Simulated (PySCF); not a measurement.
These are PBE-D3(BJ)/def2-TZVP // PBE-D3(BJ)/def2-SVP in PySCF values and carry that method's errors. Gas-phase values, no solvent. Excitations are Tamm–Dancoff values on a coarser integration grid. The basis has no diffuse functions, so Rydberg states are missing or too high.

Reference species (SMILES): `O=C1C=c2ccccc2=C1` (neutral, multiplicity 1).

* **T1 excitation (TDA)**: 0.50 eV
* **HOMO–LUMO gap**: 0.81 eV
* **HOMO**: -5.17 eV

After one change: the T1 excitation (TDA) rises by 0.27 eV; the HOMO–LUMO gap rises by 0.30 eV; the HOMO rises by 0.41 eV.

Which change was made? The new species is one of these.
(A) `F[Si]1(F)C=c2ccccc2=C1`
(B) `CB1C=c2ccccc2=C1`
(C) `O=S1(=O)C=c2ccccc2=C1`
(D) `[CH]1=c2ccccc2=[CH][AlH]1`

D, `[CH]1=c2ccccc2=[CH][AlH]1`
